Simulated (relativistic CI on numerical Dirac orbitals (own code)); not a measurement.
Radial Dirac CI calculation of Ni⁶⁺: levels, rates and radial parameters.

Command:

```sh
python run_levels.py task.json out
```

Input:

```
atom Ni  Z=28  charge=6  electrons=22
nucleus A=58  rms_radius_fm=3.7757
hamiltonian dirac-coulomb  breit=on  qed=on  c_scale=1
orbitals kli  potential=per-configuration
slater_scale 1
correlation none
mixing on
configurations
  [Ar] 3d4
  [Ne] 3s2 3p5 3d5
  [Ar] 3d3 4s
  [Ar] 3d3 4p
  [Ne] 3s2 3p4 3d6
  [Ne] 3s 3p6 3d5
  [Ar] 3d3 4d
  [Ar] 3d3 5s
  [Ar] 3d3 4f
  [Ar] 3d3 5p
  [Ar] 3d3 5d
  [Ar] 3d2 4s2
  [Ar] 3d3 6s
  [Ar] 3d3 5f
  [Ar] 3d3 5g
  [Ar] 3d3 6p
  [Ne] 3p6 3d6
  [Ar] 3d3 6d
  [Ar] 3d2 4s 4p
  [Ne] 3s2 3p5 3d4 4s
  [Ar] 3d2 4p2
  [Ne] 3s2 3p5 3d4 4p
  [Ar] 3d2 4s 4d
  [Ne] 3s 3p5 3d6
  [Ar] 3d2 4p 4d
  [Ne] 3s2 3p5 3d4 4d
  [Ne] 3s2 3p5 3d4 5s
end
```

Hardware: one thread of AMD EPYC 7R13, on a shared host. Rates were computed among at most 60 levels.

Q: How large is the problem, and how long does it take?

A: 6840 determinants at the lowest M give 6840 levels; 248 SCF iterations in all; about 5.8 s of CPU and 0.29 GiB at the peak.
